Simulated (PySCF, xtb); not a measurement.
# Isomers of CH2OSi2 in order of energy

4 gas-phase structures of CH2OSi2, found in a search over its isomers (lower ones may exist). Each was relaxed with GFN2-xTB; where two conformers were screened, the lower at r2SCAN-D4/def2-SVP is listed:

A. `O=[Si]1C=[SiH]1`, a singlet
B. a singlet given by its coordinates
C. `O=[Si]=C[SiH]`, a singlet
D. `O=[SiH]C=[Si]`, a singlet

B (Å):

```yaml
atoms:
  - { symbol: C, position_ang: [-3.5474, -1.4504, 0.5822] }
  - { symbol: O, position_ang: [0.3012, 0.4670, -1.8011] }
  - { symbol: Si, position_ang: [-2.1476, -0.3765, 0.5069] }
  - { symbol: Si, position_ang: [-0.8840, -0.3488, -1.3410] }
  - { symbol: H, position_ang: [-4.1914, -1.4779, 1.4467] }
  - { symbol: H, position_ang: [-3.8423, -2.1346, -0.1982] }
```

Close contacts (Å): C1–Si3 1.77, O2–Si4 1.51, Si3–Si4 2.24, C1–H5 1.08, C1–H6 1.08.

Problem. Which do you expect lowest at r2SCAN-D4/def2-SVP, and how would the others follow?

Solution. Calculated order at r2SCAN-D4/def2-SVP: D (0.0), A (15.8), B (50.5), C (71.2) kJ/mol.

Energies above the lowest of each column, in kJ/mol:

| structure | GFN2-xTB | HF/STO-3G | r2SCAN-D4/def2-SVP |
| --- | --- | --- | --- |
| D | 0.0 | 0.0 | 0.0 |
| A | 96.8 | 148.5 | 15.8 |
| B | 37.2 | 28.0 | 50.5 |
| C | 83.6 | 111.7 | 71.2 |

Every level run on D puts it lowest or level with the lowest. Some further structures that were screened fall inside this span and aren't listed. Flexible structures stand in one conformer each, not always the lowest. Frequencies (GFN2-xTB) were run for A alone.

Over these structures GFN2-xTB departs from r2SCAN-D4/def2-SVP by 30.5 kJ/mol on average once a common shift is removed. The r2SCAN-D4/def2-SVP energy: about 15 s on a shared host (PySCF 2.14.0, xtb 6.7.1 (Pople sets with spherical d functions)).

Hardware used for the timed runs behind this: 2 threads of Intel Xeon at 2.5 GHz (Skylake/Cascade Lake). The machines were shared with other jobs.
